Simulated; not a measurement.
Values are calculated unless marked as measured or tabulated.
Fr L, configuration [Kr] 4d2 (the NIST ground configuration).

Code: a radial shooting solver on a logarithmic mesh with Libxc functionals. Model: Dirac Kohn-Sham, PBE, spin-unpolarised, spherical densities, point nucleus; open shells are shared between the two j in proportion to 2j + 1.

Energy parts (eV):
part                       energy
total                  -615367.89
kinetic                 743146.64
electron-nucleus      -1472781.18
Hartree                 123280.82
exchange-correlation     -9014.16

Orbitals (lengths in bohr, moments of r in powers of bohr; r(max) is where P^2 peaks; r(90%) holds 90 % of the orbital's charge):
1s1/2: occ. 2; eigenvalue (eV) -103726.0; r(max) 0.008939; r(90%) 0.0272; <r^2> 0.0003052
2s1/2: occ. 2; eigenvalue (eV) -21006.86; r(max) 0.05272; r(90%) 0.0967; <r^2> 0.004532
2p1/2: occ. 2; eigenvalue (eV) -20312.26; r(max) 0.03815; r(90%) 0.0842; <r^2> 0.003159
2p3/2: occ. 4; eigenvalue (eV) -17398.97; r(max) 0.04644; r(90%) 0.0968; <r^2> 0.004327
3s1/2: occ. 2; eigenvalue (eV) -6985.462; r(max) 0.1477; r(90%) 0.232; <r^2> 0.02865
3p1/2: occ. 2; eigenvalue (eV) -6679.208; r(max) 0.1371; r(90%) 0.224; <r^2> 0.02583
3p3/2: occ. 4; eigenvalue (eV) -5998.507; r(max) 0.1533; r(90%) 0.246; <r^2> 0.03160
3d3/2: occ. 4; eigenvalue (eV) -5517.929; r(max) 0.1182; r(90%) 0.221; <r^2> 0.02374
3d5/2: occ. 6; eigenvalue (eV) -5374.844; r(max) 0.1226; r(90%) 0.227; <r^2> 0.02527
4s1/2: occ. 2; eigenvalue (eV) -3238.330; r(max) 0.3146; r(90%) 0.452; <r^2> 0.1147
4p1/2: occ. 2; eigenvalue (eV) -3103.208; r(max) 0.3092; r(90%) 0.451; <r^2> 0.1123
4p3/2: occ. 4; eigenvalue (eV) -2881.599; r(max) 0.3351; r(90%) 0.483; <r^2> 0.1300
4d3/2: occ. 0.8; eigenvalue (eV) -2673.336; r(max) 0.3175; r(90%) 0.474; <r^2> 0.1214
4d5/2: occ. 1.2; eigenvalue (eV) -2626.900; r(max) 0.3245; r(90%) 0.483; <r^2> 0.1263

The highest occupied level is 4d5/2 at -2626.9 eV. The density falls to 0.001 e/bohr^3 at r = 0.89 bohr. Summed over all electrons, <r^2> = 1.738 bohr^2, which gives a Langevin (diamagnetic) susceptibility term of -1.38 x 10^-6 cm^3/mol. For comparison, the ionisation energy in NIST's Atomic Spectra Database is 2706 eV (theoretical). In exact Kohn-Sham theory the highest level is minus the ionisation energy, but local and semilocal functionals leave it too shallow, through self-interaction and a potential that decays too fast; potentials with the right tail come closer.

Beside tabulated values, note that spin-unpolarised runs miss the spin-polarisation part of the exchange energy of open shells.

The calculation behind this took 0.1 s on one thread (processor not recorded).
